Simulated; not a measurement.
Task: All-electron atom: Lr3+ in [Rn] 5f14 (the NIST ground configuration). Calculated with a radial shooting solver on a logarithmic mesh with Libxc functionals: scalar-relativistic Kohn-Sham, r2SCAN, spin-unpolarised, spherical densities, finite nucleus; meta-GGA in the generalised Kohn-Sham scheme; Fermi nuclear charge, rms radius 5.95 fm (estimated from 0.836 A^(1/3) + 0.57 fm). Some entries of the table are withheld. Estimate them.

| orbital | occ. | eigenvalue (eV) | <1/r> (bohr^-1) | r(max) (bohr) |
|---|---|---|---|---|
| 1s | 2 | -153933.9 | 153.0 | 0.006490 |
| 2s | 2 | -30181.19 | 36.17 | 0.04014 |
| 2p | 6 | -23907.16 | 27.99 | 0.03566 |
| 3s | 2 | -7921.042 | 13.15 | 0.1147 |
| 3p | 6 | -6218.011 | 10.91 | 0.1205 |
| 3d | 10 | -4990.393 | (1) | (2) |
| 4s | 2 | -2172.897 | 5.761 | (3) |
| 4p | 6 | -1618.148 | 4.896 | 0.2774 |
| 4d | 10 | -1147.893 | 4.405 | 0.2799 |
| 4f | 14 | -682.3669 | 4.059 | 0.2389 |
| 5s | 2 | -528.8414 | 2.668 | 0.5156 |
| 5p | 6 | (4) | 2.251 | 0.5795 |
| 5d | 10 | -186.9752 | 1.899 | 0.6430 |
| 6s | 2 | -97.9606 | 1.136 | 1.075 |
| 6p | 6 | -56.2382 | 0.8717 | 1.313 |
| 5f | 14 | -37.7523 | 1.355 | 0.7609 |

Result: 
(1) 3d <1/r> (bohr^-1): 9.950
(2) 3d r(max) (bohr): 0.09926
(3) 4s r(max) (bohr): 0.2543
(4) 5p eigenvalue (eV): -350.6198

The run behind this took 0.16 s (wall time) on one thread (processor not recorded).
